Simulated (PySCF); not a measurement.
OZr (SMILES [O]=[Zr]), singlet, at a GFN2-xTB geometry (such geometries of metal compounds can be far from the true shape) (core potentials on Zr).

The PySCF input:
```python
from pyscf import gto, scf, dft

mol = gto.Mole()
mol.atom = '''
    Zr   -0.000000   -0.000000   -0.291967
    O     0.000000    0.000000    1.459834
'''
mol.basis = 'def2-tzvpp'
mol.ecp = {'Zr': 'def2-tzvpp'}
mol.charge = 0
mol.spin = 0
mol.verbose = 4
mol.build()

mf = dft.RKS(mol)
mf.xc = 'r2scan'
mf = mf.density_fit(auxbasis='def2-universal-jkfit')
mf.kernel()
```

Give the HOMO-LUMO gap at the level DF-R2SCAN/def2-TZVPP (PySCF).

0.49 eV

What is the computed total energy (DF-R2SCAN/def2-TZVPP)?

-122.2518 Eh

Estimate the number of basis functions that DF-R2SCAN/def2-TZVPP returns for this input.

87

What Mulliken (on the basis functions themselves) charges in atom order does DF-R2SCAN/def2-TZVPP give?

Zr1 0.43, O2 -0.43
